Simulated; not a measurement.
Po III, 82 electrons, occupied as [Hg] 6p2.

Calculated with a radial shooting solver on a logarithmic mesh with Libxc functionals: Dirac Kohn-Sham, B86b exchange with PBE correlation, spin-unpolarised, spherical densities, finite nucleus; open shells are shared between the two j in proportion to 2j + 1; Fermi nuclear charge, rms radius 5.5628 fm.

Energy parts (Ry):
| part | energy |
|---|---|
| total | -44481.8010 |
| kinetic | 52194.8251 |
| electron-nucleus | -112801.7665 |
| Hartree | 16941.0789 |
| exchange-correlation | -815.9385 |

Orbitals (lengths in bohr, moments of r in powers of bohr; <r^-3> diverges for s and p1/2; r(90%) holds 90 % of the orbital's charge):
[
 {"orbital": "1s1/2", "occ.": "2", "eigenvalue (Ry)": "-6839.835", "<1/r>": "105.1", "r(90%)": "0.0285", "<r^4>": "3.139e-07", "<r^-3>": "-", "small-component weight": "1.03e-01"},
 {"orbital": "2s1/2", "occ.": "2", "eigenvalue (Ry)": "-1234.529", "<1/r>": "26.12", "r(90%)": "0.102", "<r^4>": "0.00004449", "<r^-3>": "-", "small-component weight": "2.39e-02"},
 {"orbital": "2p1/2", "occ.": "2", "eigenvalue (Ry)": "-1187.326", "<1/r>": "26.08", "r(90%)": "0.0887", "<r^4>": "0.00002605", "<r^-3>": "-", "small-component weight": "2.40e-02"},
 {"orbital": "2p3/2", "occ.": "4", "eigenvalue (Ry)": "-1006.777", "<1/r>": "20.52", "r(90%)": "0.101", "<r^4>": "0.00004325", "<r^-3>": "25480", "small-component weight": "2.10e-02"},
 {"orbital": "3s1/2", "occ.": "2", "eigenvalue (Ry)": "-300.6088", "<1/r>": "9.569", "r(90%)": "0.248", "<r^4>": "0.001599", "<r^-3>": "-", "small-component weight": "8.09e-03"},
 {"orbital": "3p1/2", "occ.": "2", "eigenvalue (Ry)": "-279.1107", "<1/r>": "9.483", "r(90%)": "0.239", "<r^4>": "0.001378", "<r^-3>": "-", "small-component weight": "8.04e-03"},
 {"orbital": "3p3/2", "occ.": "4", "eigenvalue (Ry)": "-238.5470", "<1/r>": "8.026", "r(90%)": "0.263", "<r^4>": "0.001999", "<r^-3>": "6077", "small-component weight": "7.15e-03"},
 {"orbital": "3d3/2", "occ.": "4", "eigenvalue (Ry)": "-203.2110", "<1/r>": "7.927", "r(90%)": "0.237", "<r^4>": "0.001301", "<r^-3>": "1070", "small-component weight": "7.04e-03"},
 {"orbital": "3d5/2", "occ.": "6", "eigenvalue (Ry)": "-194.6448", "<1/r>": "7.608", "r(90%)": "0.243", "<r^4>": "0.001452", "<r^-3>": "863.7", "small-component weight": "6.81e-03"},
 {"orbital": "4s1/2", "occ.": "2", "eigenvalue (Ry)": "-70.94385", "<1/r>": "4.074", "r(90%)": "0.530", "<r^4>": "0.03445", "<r^-3>": "-", "small-component weight": "2.82e-03"},
 {"orbital": "4p1/2", "occ.": "2", "eigenvalue (Ry)": "-61.52451", "<1/r>": "3.965", "r(90%)": "0.538", "<r^4>": "0.03603", "<r^-3>": "-", "small-component weight": "2.72e-03"},
 {"orbital": "4p3/2", "occ.": "4", "eigenvalue (Ry)": "-51.46260", "<1/r>": "3.462", "r(90%)": "0.587", "<r^4>": "0.05122", "<r^-3>": "1516", "small-component weight": "2.38e-03"},
 {"orbital": "4d3/2", "occ.": "4", "eigenvalue (Ry)": "-36.11410", "<1/r>": "3.269", "r(90%)": "0.607", "<r^4>": "0.05785", "<r^-3>": "244.0", "small-component weight": "2.17e-03"},
 {"orbital": "4d5/2", "occ.": "6", "eigenvalue (Ry)": "-34.23632", "<1/r>": "3.157", "r(90%)": "0.623", "<r^4>": "0.06412", "<r^-3>": "192.3", "small-component weight": "2.09e-03"},
 {"orbital": "4f5/2", "occ.": "6", "eigenvalue (Ry)": "-14.27861", "<1/r>": "2.836", "r(90%)": "0.672", "<r^4>": "0.08911", "<r^-3>": "43.53", "small-component weight": "1.73e-03"},
 {"orbital": "4f7/2", "occ.": "8", "eigenvalue (Ry)": "-13.83922", "<1/r>": "2.794", "r(90%)": "0.682", "<r^4>": "0.09415", "<r^-3>": "41.15", "small-component weight": "1.70e-03"},
 {"orbital": "5s1/2", "occ.": "2", "eigenvalue (Ry)": "-13.92995", "<1/r>": "1.718", "r(90%)": "1.15", "<r^4>": "0.7720", "<r^-3>": "-", "small-component weight": "7.89e-04"},
 {"orbital": "5p1/2", "occ.": "2", "eigenvalue (Ry)": "-10.61102", "<1/r>": "1.599", "r(90%)": "1.23", "<r^4>": "1.013", "<r^-3>": "-", "small-component weight": "7.01e-04"},
 {"orbital": "5p3/2", "occ.": "4", "eigenvalue (Ry)": "-8.61735", "<1/r>": "1.415", "r(90%)": "1.36", "<r^4>": "1.498", "<r^-3>": "296.7", "small-component weight": "5.91e-04"},
 {"orbital": "5d3/2", "occ.": "4", "eigenvalue (Ry)": "-3.92751", "<1/r>": "1.147", "r(90%)": "1.71", "<r^4>": "3.715", "<r^-3>": "33.90", "small-component weight": "4.04e-04"},
 {"orbital": "5d5/2", "occ.": "6", "eigenvalue (Ry)": "-3.67283", "<1/r>": "1.106", "r(90%)": "1.77", "<r^4>": "4.262", "<r^-3>": "26.10", "small-component weight": "3.80e-04"},
 {"orbital": "6s1/2", "occ.": "2", "eigenvalue (Ry)": "-2.49043", "<1/r>": "0.6555", "r(90%)": "2.84", "<r^4>": "28.00", "<r^-3>": "-", "small-component weight": "1.46e-04"},
 {"orbital": "6p1/2", "occ.": "0.666667", "eigenvalue (Ry)": "-1.73025", "<1/r>": "0.5562", "r(90%)": "3.34", "<r^4>": "53.44", "<r^-3>": "-", "small-component weight": "1.06e-04"},
 {"orbital": "6p3/2", "occ.": "1.33333", "eigenvalue (Ry)": "-1.49370", "<1/r>": "0.4948", "r(90%)": "3.70", "<r^4>": "80.42", "<r^-3>": "34.68", "small-component weight": "8.59e-05"}
]

The highest occupied level is 6p3/2 at -20.323 eV. Summed over all electrons, <r^2> = 52.40 bohr^2, which gives a Langevin (diamagnetic) susceptibility term of -41.5 x 10^-6 cm^3/mol. The density falls to 0.001 e/bohr^3 at r = 4.02 bohr.

Cost: the calculation behind this took 0.19 s of wall time on one thread (processor not recorded).
